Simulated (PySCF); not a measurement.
Ground-state electric properties of a mixed set of molecules.

All values: CAM-B3LYP/def2-SVPD (PySCF) at PBE0-D3(BJ)/def2-SVP geometries, gas phase, one conformer each. Core orbitals are frozen in the response; Δα² is half the sum of the squared differences of the principal polarisabilities. The calculation is non-relativistic, for germanium too.

Question: Rank by mean static polarisability, lowest first.
A. `C#C[C@H]1C=C[CH2][GeH2]1`
B. `C#[C][Ge@H]([CH3])[C]#CC`
C. `C=CC1=[CH][GeH2][CH]=C1`
D. `ClB(Cl)C1=CC=CO1`
E. `ClC(=O)C=C`
F. `C=C=CC(=O)OC`

Answer: E (8.26 Å³), F (10.73 Å³), D (13.67 Å³), A (14.34 Å³), B (14.76 Å³), C (15.34 Å³).

Question: Rank by vertical ionisation energy (ΔSCF), highest first.
A. `c1cc(oc1)B(Cl)Cl`
B. `C#[C][Ge@H]([CH3])[C]#CC`
C. `C1[CH2][GeH2][C@H](C=1)C#C`
D. `C=CC(=O)Cl`
E. `[CH]1[GeH2][CH]=C(C=C)C=1`

Answer: D (11.01 eV), B (9.59 eV), A (9.29 eV), C (9.07 eV), E (8.31 eV).

Question: Rank by HOMO–LUMO gap, lowest first.
A. `ClB(Cl)c1ccco1`
B. `C=CC1=[CH][GeH2][CH]=C1`
C. `C#[C][Ge@H]([CH3])[C]#CC`
D. `C=C=CC(=O)OC`
E. `C=CC(=O)Cl`

Answer: B (7.19 eV), A (7.56 eV), E (8.82 eV), D (9.32 eV), C (9.75 eV).

All values together:

| SMILES | formula | μ (D) | HOMO (eV) | LUMO (eV) | α (Å³) | Δα (Å³) | electrons | α per electron (Å³) | ΔSCF removal energy (eV) |
| --- | --- | --- | --- | --- | --- | --- | --- | --- | --- |
| C=CC1=[CH][GeH2][CH]=C1 | C6H8Ge | 0.37 | -7.73 | -0.54 | 15.34 | 10.82 | 76 | 0.202 | 8.31 |
| C=CC(=O)Cl | C3H3ClO | 3.20 | -10.14 | -1.32 | 8.26 | 5.50 | 46 | 0.179 | 11.01 |
| ClB(Cl)c1ccco1 | C4H3BCl2O | 3.06 | -8.59 | -1.04 | 13.67 | 8.76 | 74 | 0.185 | 9.29 |
| C#[C][Ge@H]([CH3])[C]#CC | C6H8Ge | 1.15 | -8.86 | 0.89 | 14.76 | 6.21 | 76 | 0.194 | 9.59 |
| C=C=CC(=O)OC | C5H6O2 | 1.51 | -9.42 | -0.10 | 10.73 | 8.76 | 52 | 0.206 | – |
| C#C[C@H]1C=C[CH2][GeH2]1 | C6H8Ge | 1.16 | -8.36 | 1.03 | 14.34 | 5.61 | 76 | 0.189 | 9.07 |

Conformers: `[CH2:1]=[CH:2][C:3]1=[CH:4][GeH2:5][CH:6]=[CH:7]1` with C1–C2–C3–C4 177°; `[CH2:1]=[CH:2][C:3](=[O:4])[Cl:5]` with C1–C2–C3–O4 2°; `[CH2:1]=[C:2]=[CH:3][C:4](=[O:5])[O:6][CH3:7]` with C2–C3–C4–O5 0°, C3–C4–O6–C7 180°.

A dash marks a removal energy that wasn't run or isn't settled.

By how much does the ΔSCF value exceed −ε(HOMO) over the species that have both?

By 0.58 to 0.87 eV, 0.72 eV on average, over 5 species.

Cost: 6 timed runs behind this (TDDFT CAM-B3LYP/def2-SVPD; inputs of 8 to 15 atoms) needed 71 s to 9 min of wall time each (median 2.7 min), on one thread of various Arm Neoverse and Intel Xeon processors (where recorded). Some hosts were shared with other jobs.
